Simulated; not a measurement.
Input:

```yaml
crystal:
  periodic: [false, false, false]
  atoms:
    - { symbol: W, position_ang: [0.276499, 0.382103, -0.116388] }
    - { symbol: F, position_ang: [0.923275, -0.519026, 2.737338] }
    - { symbol: H, position_ang: [1.69873, -0.559669, -0.260318] }
    - { symbol: O, position_ang: [-0.039966, 2.037685, -1.037097] }
    - { symbol: H, position_ang: [-0.757988, 2.068299, -1.701178] }
    - { symbol: H, position_ang: [-0.709117, 0.631253, 1.309737] }
    - { symbol: O, position_ang: [-0.564514, -1.299146, 0.260128] }
    - { symbol: H, position_ang: [-0.55323, -1.9127, -0.51687] }
    - { symbol: O, position_ang: [-0.114056, -0.384778, -1.899795] }
    - { symbol: H, position_ang: [0.299199, 0.108977, -2.637491] }
    - { symbol: O, position_ang: [1.489699, 1.374943, 0.991824] }
    - { symbol: Si, position_ang: [2.91696, 1.397337, 1.922175] }
    - { symbol: H, position_ang: [3.646907, 0.090029, 1.771684] }
    - { symbol: H, position_ang: [3.775671, 2.521878, 1.382459] }
    - { symbol: H, position_ang: [2.565556, 1.683222, 3.357673] }
    - { symbol: H, position_ang: [0.326374, 0.151993, 2.436821] }
basis:
  gaussian: { orbitals: def2-SVP }
hamiltonian:
  xc: pbe
relax:
  f_tol: 0.03
  max_steps: 50
```

Run as:

```bash
$ dft run input.yaml --threads 4 --pin off --max-ram 5120MiB --backend cpu --events-out ev --progress --plain --runs-dir out
```

Hardware: 4 threads of Arm Neoverse V2, on a shared host.

**Question.** Roughly how long does this run take, and how much memory?

**Answer.** 67 s, with a peak of 0.25 GiB, for 21 ionic steps.
